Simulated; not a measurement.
Species: C$_{3}$H$_{8}$BS, charge 0, multiplicity 2. It need not be the lowest isomer of its formula. 
Coordinates optimised at B3LYP-D3(BJ)/def2-TZVP:
```
B
C 1 1.5183
H 2 1.0852 1 123.52
H 2 1.0855 3 114.24 1 180.00
C 1 1.5742 2 124.02 3 180.00
H 5 1.0913 1 112.24 2 0.00
H 5 1.0946 6 107.61 1 123.16
H 5 1.0946 6 107.61 7 113.68
S 1 1.8057 2 113.74 3 0.00
C 9 1.8192 1 105.41 2 -180.00
H 10 1.0878 9 107.49 1 180.00
H 10 1.0882 11 109.26 9 120.11
H 10 1.0882 11 109.26 12 119.79
```
Charge 0, spin multiplicity 2.

Quantity: atomisation energy (electronic, to ground-state atoms), in kcal/mol. Valence correlation only, unless marked. UHF or UKS for open shells. No spin-orbit coupling. No relativistic terms. The coupled-cluster limit lacks core correlation, which all-electron functionals hold. CBS(X,Y): correlation extrapolated as X^-3; Hartree-Fock from the larger set.

```
level        program  atomisation energy (kcal/mol)
-----------  -------  -----------------------------
PBE0/STO-3G  unnamed                         1456.5
```

Task: What does CCSD(T)/CBS(cc-pV(T+d)Z,cc-pV(Q+d)Z) give?

Result: 1174.8 kcal/mol, so PBE0/STO-3G differs from it by 281.7 kcal/mol.
